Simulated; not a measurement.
The gradient vanishes at this geometry of H8NSi3 (point group C2v).

```xyz
12

Si    -0.0001    -1.8661     0.0000
N      0.0000    -0.1319     0.0000
Si     1.6289     0.7413     0.0000
Si    -1.6288     0.7415     0.0000
H     -1.2583    -2.6123     0.0000
H      1.2579    -2.6125     0.0000
H      3.0045     1.4316     0.0000
H      0.9162     2.0482     0.0000
H      2.3008    -0.6102     0.0000
H     -3.0043     1.4320     0.0000
H     -0.9160     2.0483     0.0000
H     -2.3009    -0.6099     0.0000
```
Charge 0, spin multiplicity 2.

A frequency calculation with B3LYP (VWN5)/def2-TZVP, unrestricted follows. What does it show?

Saddle of order 5, 1402i, 1116i, 690i, 254i, 160i cm⁻¹. Vibrational wavenumbers (cm⁻¹): 1402i, 1116i, 690i, 254i, 160i, 174, 179, 298, 304, 396, 533, 613, 643, 781, 790, 864, 909, 944, 1153, 1225, 1351, 1388, 1869, 1888, 2042, 2054, 2138, 2176, 2310, 2342. The 1402i mode moves mainly H7, H10, H9, H12, H11. Stepping along it and relaxing lowers the energy by 145.6 kcal/mol: the bonds are kept (that point against this one: N–Si 1.75 against 1.73/1.85 Å; sorted bond angles differing by up to 68°), and the point group is then Cs (first-order saddle, 62i cm⁻¹). Further pushes lead 0.21 kcal/mol lower still, to a minimum (same bonds; C1). At the final point <S²> = 0.75. The drop is so large because the starting geometry is completely flat, with both SiH3 silicons held planar by symmetry instead of tetrahedral.
